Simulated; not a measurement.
Harmonic frequencies (cm⁻¹) at PBE0-D4/def2-TZVP from the program: 66, 136, 400, 415, 481, 545, 674, 805, 852, 888, 940, 1004, 1005, 1054, 1091, 1100, 1169, 1216, 1246, 1303, 1330, 1356, 1384, 1401, 1412, 1471, 1490, 3088, 3100, 3105, 3126, 3149, 3161.

(1) Which molecule is it?
A. `F[C@H]1COC[C@@H]1F`
B. `F[C@@H]1CC[C@H](F)O1`
C. `FC1(F)CCOC1`
D. `F[C@@H]1CCO[C@H]1F`

Results:

(1) B.

Wall times of runs on species here: PBE0-D4/def2-TZVP vibrational analysis (4 runs), 1.9 to 5.5 min each. They ran on 4 threads of various AMD EPYC, Arm Neoverse and Intel Xeon processors. Shared hosts; development build.
